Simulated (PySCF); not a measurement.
hydrogen peroxide (H₂O₂), singlet, at a trans-planar GFN2-xTB geometry (the real molecule's minimum is twisted about the O–O bond).

Input for PySCF:
```python
from pyscf import gto, scf, dft

mol = gto.M(
    atom='''
O    -0.023120    0.709965   -0.012564
O     0.023120   -0.709965    0.012564
H     0.913898    0.942485   -0.032627
H    -0.913898   -0.942485    0.032627
''',
    basis='6-311g**',
    charge=0,
    spin=0,
    verbose=4,
)

mf = dft.RKS(mol)
mf.xc = 'bhandhlyp'
mf.kernel()
```

Question: What does this run give for the HOMO energy, total energy?

Answer: 
The HOMO energy is -9.01 eV and the total energy comes out as -151.5062 Eh.
